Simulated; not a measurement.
Eu XVIII, configuration [Kr] 4d10 (the NIST ground configuration). Calculated with a radial shooting solver on a logarithmic mesh with Libxc functionals: Dirac Kohn-Sham, PBE, spin-unpolarised, spherical densities, finite nucleus; Fermi nuclear charge, rms radius 5.1115 fm.

Spin-orbit splittings of the eigenvalues, e(l+1/2) - e(l-1/2), with zeta = 2 splitting/(2l+1) and mean radii in bohr:

[
 {"shell": "2p", "occ.": "6", "splitting (eV)": "647.8", "zeta (eV)": "431.9", "<r> j=l-1/2": "0.07908", "<r> j=l+1/2": "0.08582"},
 {"shell": "3p", "occ.": "6", "splitting (eV)": "132.3", "zeta (eV)": "88.23", "<r> j=l-1/2": "0.2385", "<r> j=l+1/2": "0.2513"},
 {"shell": "3d", "occ.": "10", "splitting (eV)": "28.75", "zeta (eV)": "11.50", "<r> j=l-1/2": "0.2233", "<r> j=l+1/2": "0.2272"},
 {"shell": "4p", "occ.": "6", "splitting (eV)": "32.13", "zeta (eV)": "21.42", "<r> j=l-1/2": "0.5568", "<r> j=l+1/2": "0.5811"},
 {"shell": "4d", "occ.": "10", "splitting (eV)": "6.239", "zeta (eV)": "2.496", "<r> j=l-1/2": "0.5974", "<r> j=l+1/2": "0.6048"}
]

Cost: the calculation behind this took 0.14 s on one thread (processor not recorded).
